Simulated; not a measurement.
`[F][Zn][CH2][SeH]` + silanol → `[F][Zn][O][SiH3]` + `C[SeH]` at 500 K and 1 bar (ligand exchange at a Zn–C bond).

Computed with an electronic-structure code on PBE0-D4/def2-TZVP structures; ΔE is electronic, products minus reactants. CCSD(T)/CBS is the MP2 limit (def2-TZVPP, def2-QZVPP) plus CCSD(T) − MP2 in def2-TZVPP, frozen cores. For Se outer-core shells are correlated without core-valence functions, which leaves a few kJ/mol of doubt a bond. Scalar relativity is left out up to krypton. One conformer a species, not always the lowest.

```csv
species,CCSD(T)/CBS energy (Eh),H − E (kJ/mol),S (J/(mol·K))
`[F][Zn][CH2][SeH]`,-4318.76177,134.8,397.5
`O[SiH3]`,-366.69042,127.5,292.9
`[F][Zn][O][SiH3]`,-2244.31866,121.2,400.6
`C[SeH]`,-2441.15625,142.1,299.3
```

H − E and S are ideal-gas, rigid-rotor, harmonic terms from PBE0-D4/def2-TZVP, for one conformer and one mirror image of each species. 1 Eh = 2625.50 kJ/mol, R = 8.31446 J/(mol·K).

Q: By hand: ΔE, ΔH, ΔS and ΔG.

A: ΔE = (-2244.31866) + (-2441.15625) − (-4318.76177) − (-366.69042) = -0.02272 Eh = -59.7 kJ/mol. Δ(H − E) = 121.2 + 142.1 − 134.8 − 127.5 = 1.0, so ΔH = -58.7 kJ/mol. ΔS = 400.6 + 299.3 − 397.5 − 292.9 = 9.5 J/(mol·K). ΔG = -58.7 − 500 × (9.5)/1000 = -63.5 kJ/mol.

Q: By hand: the equilibrium constant, and the temperature at which ΔG would vanish if ΔH and ΔS stayed fixed.

A: log₁₀ K = −ΔG/(RT ln 10) = 6.6. ΔH and −TΔS have one sign here, so there is no such temperature.

The number of gas molecules stays the same, so ΔS is small and ΔH decides. A doubt of 5 kJ/mol in ΔE shifts log₁₀ K by 0.5 here. Other conformers and mirror images would add mixing entropy, several J/(mol·K) or more a flexible species. Modes under 60 cm⁻¹, often nearly free rotors, make the harmonic entropy too high. These are equilibria of isolated gas molecules and say nothing of rates. Largest T1 diagnostic: 0.017 (customary marks: 0.02 for closed shells, 0.045 for open ones).

ΔS is within the doubt of such terms, so its sign, and with it that verdict, could turn.

Wall-clock times of runs on species here (6 to 7 atoms): PBE0-D4/def2-TZVPP single point (4 runs), 1 to 3.1 s each on 2 to 4 threads; MP2/def2-QZVPP single point (2 runs), 4.3 to 9.5 s each on 2 threads; CCSD(T)/def2-TZVPP single point (2 runs), 5.5 to 17 s each on 2 threads; PBE0-D4/def2-TZVP relaxation (4 runs), 6 to 35 s each on 2 to 4 threads; PBE0-D4/def2-TZVP vibrational analysis (4 runs), 22 s to 2.5 min each on 2 to 4 threads. The processor wasn't recorded. The program was a development build.
